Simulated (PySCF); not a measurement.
C2H4BFO2. Atoms are numbered in the order given.

```xyz
10

O      1.6486    -1.1612    -0.0507
C      0.3750    -0.7547     0.3435
C     -0.8308    -0.9736    -0.6038
O     -1.3029     0.3973    -0.4834
B     -0.2100     0.7258     0.2507
F      0.1087     1.9393     0.6483
H      2.0137    -0.5168    -0.6635
H      0.1685    -1.2109     1.3266
H     -0.5319    -1.1945    -1.6403
H     -1.6099    -1.6790    -0.2767
```
Charge 0, spin multiplicity 1.

The structure is a stationary point at PBE0-D3(BJ)/def2-SVP. The structure was generated by enumeration; whether it is a known compound was not checked. The values are those of a single conformer.

These are PySCF with PBE/def2-TZVP values and carry that method's errors.

Atomic charges (e):

```json
[
 {"atom": "O1", "Löwdin": "0.03", "Mulliken": "-0.39", "meta-Löwdin": "-0.50"},
 {"atom": "C2", "Löwdin": "-0.30", "Mulliken": "-0.12", "meta-Löwdin": "-0.05"},
 {"atom": "C3", "Löwdin": "-0.20", "Mulliken": "0.00", "meta-Löwdin": "-0.02"},
 {"atom": "O4", "Löwdin": "0.39", "Mulliken": "-0.23", "meta-Löwdin": "-0.36"},
 {"atom": "B5", "Löwdin": "-0.88", "Mulliken": "0.35", "meta-Löwdin": "0.47"},
 {"atom": "F6", "Löwdin": "0.37", "Mulliken": "-0.21", "meta-Löwdin": "-0.25"},
 {"atom": "H7", "Löwdin": "0.18", "Mulliken": "0.30", "meta-Löwdin": "0.34"},
 {"atom": "H8", "Löwdin": "0.17", "Mulliken": "0.11", "meta-Löwdin": "0.13"},
 {"atom": "H9", "Löwdin": "0.13", "Mulliken": "0.10", "meta-Löwdin": "0.12"},
 {"atom": "H10", "Löwdin": "0.12", "Mulliken": "0.10", "meta-Löwdin": "0.12"}
]
```

Question: Give the Mayer and Wiberg (Löwdin basis) orders of the bonds. (The exact figures need the calculation; the answer reports its results.)

Answer: 
| bond | Mayer | Wiberg |
|---|---|---|
| O1–C2 | 1.10 | 1.63 |
| C2–C3 | 0.94 | 1.12 |
| C3–O4 | 0.96 | 1.26 |
| C2–B5 | 1.00 | 1.11 |
| O4–B5 | 1.36 | 1.86 |
| B5–F6 | 1.23 | 2.13 |
| O1–H7 | 0.90 | 1.02 |
| C2–H8 | 0.93 | 0.79 |
| C3–H9 | 0.94 | 0.88 |
| C3–H10 | 0.93 | 0.89 |
